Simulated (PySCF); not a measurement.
This PySCF input asks for the NMR shieldings of `C1[C@@H](B)C12CC2`, C₅H₉B; the geometry comes from GFN2-xTB.

```python
import basis_set_exchange as bse
import numpy as np
from pyscf import gto, dft
from pyscf.prop import nmr

atoms = """
B     1.926495   -0.191618    1.004002
C     1.135286    0.126713   -0.272622
C     0.259319    1.392141   -0.352537
C    -0.371095    0.079442   -0.248465
C    -1.408412   -0.704335   -0.949516
C    -1.411840   -0.585978    0.560931
H     2.925225   -0.798492    0.944527
H     1.520231    0.162318    2.042824
H     1.555209   -0.165151   -1.231589
H     0.249669    2.045002    0.508099
H     0.239821    1.913004   -1.299519
H    -2.169197   -0.175055   -1.506319
H    -1.136629   -1.655454   -1.384662
H    -1.142557   -1.457363    1.139820
H    -2.175939    0.022815    1.023114
"""
names = dict.fromkeys(["B", "C", "H"], "pcSseg-1")
basis = {el: gto.basis.parse(bse.get_basis(n, elements=[el], fmt="nwchem")) for el, n in names.items()}
mol = gto.M(atom=atoms, basis=basis, charge=0, verbose=0)
mf = dft.RKS(mol, xc="PBE0")
mf.grids.level = 2
mf.grids.alignment = dft.numint.BLKSIZE   # the property module wants whole blocks of grid points
mf.conv_tol = 1e-9
mf.kernel()

calc = nmr.RKS(mf)   # GIAO
C = mf.mo_coeff
Co = C[:, mf.mo_occ > 0]
resp = mf.gen_response(singlet=True, hermi=2)
def vind(x):   # induced exchange potential for any number of trial vectors
    d = np.einsum("pi,xij,qj->xpq", C, 2 * x.reshape(-1, C.shape[1], Co.shape[1]), Co, optimize=True)
    return np.einsum("xpq,pi,qj->xij", resp(d - d.transpose(0, 2, 1)), C, Co, optimize=True).ravel()
mo1, _ = nmr.rhf.solve_mo1(calc, with_cphf=vind)
sigma = calc.kernel(mo1)
for i, s in enumerate(sigma):   # ppm
    w = np.linalg.eigvalsh((s + s.T) / 2)
    print("%2d %-2s iso %8.1f  s11 %8.1f  s22 %8.1f  s33 %8.1f" % (i, mol.atom_pure_symbol(i), w.mean(), *w))
```

Problem. What does it print?

Solution. 
```
 0 B  iso     13.5  s11    -67.4  s22    -18.3  s33    126.2
 1 C  iso    158.1  s11    101.7  s22    178.6  s33    193.9
 2 C  iso    161.3  s11    139.0  s22    166.0  s33    178.9
 3 C  iso    160.7  s11    103.0  s22    180.4  s33    198.6
 4 C  iso    179.5  s11    150.7  s22    174.6  s33    213.2
 5 C  iso    177.1  s11    149.6  s22    175.2  s33    206.5
 6 H  iso     23.9  s11     17.1  s22     26.9  s33     27.6
 7 H  iso     24.5  s11     15.4  s22     27.8  s33     30.3
 8 H  iso     29.8  s11     24.0  s22     27.6  s33     37.8
 9 H  iso     30.0  s11     24.1  s22     27.4  s33     38.5
10 H  iso     30.0  s11     24.6  s22     26.9  s33     38.4
11 H  iso     30.9  s11     24.9  s22     27.6  s33     40.1
12 H  iso     30.9  s11     24.9  s22     27.7  s33     40.1
13 H  iso     30.8  s11     25.1  s22     27.5  s33     39.7
14 H  iso     30.7  s11     25.1  s22     27.3  s33     39.7
```

These numbers come from an equivalent density-fitted implementation of the same equations, which agrees with the script to about 0.01 ppm for H and up to a few tenths of a ppm for heavy atoms, so last digits may differ.

Size and cost of the density-fitted run: 147 basis functions, 20 s wall time on 1 thread of an Intel Xeon Platinum 8259CL, shared host; peak memory 0.7 GiB.
